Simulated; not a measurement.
All-electron atom: Bh3+ in [Hg] 5f14 6p5 6d4 6f1 (not the ground configuration).

Method: scalar-relativistic Kohn-Sham, PW91, spin-unpolarised, spherical densities, finite nucleus; Fermi nuclear charge, rms radius 5.97 fm (estimated from 0.836 A^(1/3) + 0.57 fm); computed with a radial shooting solver on a logarithmic mesh with Libxc functionals.

Energy parts (eV):
part                       energy
total                 -1128681.70
kinetic                1439502.82
electron-nucleus      -2955498.13
Hartree                 404365.24
exchange-correlation    -17051.63

Orbitals (lengths in bohr, moments of r in powers of bohr; r(max) is where P^2 peaks):
| orbital | occ. | eigenvalue (eV) | <1/r> | r(max) | <r^2> |
|---|---|---|---|---|---|
| 1s | 2 | -169913.2 | 166.8 | 0.005940 | 0.0001649 |
| 2s | 2 | -33857.05 | 39.42 | 0.03748 | 0.002412 |
| 2p | 6 | -26251.29 | 29.47 | 0.03389 | 0.002397 |
| 3s | 2 | -8978.097 | 14.21 | 0.1077 | 0.01559 |
| 3p | 6 | -6933.503 | 11.50 | 0.1147 | 0.01808 |
| 3d | 10 | -5566.544 | 10.43 | 0.09467 | 0.01533 |
| 4s | 2 | -2518.097 | 6.229 | 0.2386 | 0.06995 |
| 4p | 6 | -1854.998 | 5.191 | 0.2632 | 0.08629 |
| 4d | 10 | -1334.183 | 4.662 | 0.2657 | 0.09306 |
| 4f | 14 | -832.1281 | 4.313 | 0.2251 | 0.08545 |
| 5s | 2 | -645.4668 | 2.927 | 0.4789 | 0.2756 |
| 5p | 6 | -428.0769 | 2.434 | 0.5430 | 0.3639 |
| 5d | 10 | -243.1108 | 2.064 | 0.6001 | 0.4768 |
| 5f | 14 | -73.3959 | 1.585 | 0.6851 | 0.7956 |
| 6s | 2 | -134.2840 | 1.290 | 0.9729 | 1.218 |
| 6p | 5 | -79.3948 | 1.001 | 1.179 | 1.893 |
| 6d | 4 | -36.2029 | 0.7005 | 1.553 | 3.718 |
| 6f | 1 | -12.3088 | 0.3156 | 3.288 | 16.86 |

The highest occupied level is 6f at -12.309 eV. The electron density at the nucleus is 2.567e+07 e/bohr^3 (large components only).

The calculation behind this needed 0.19 s of wall time on one thread (processor not recorded).
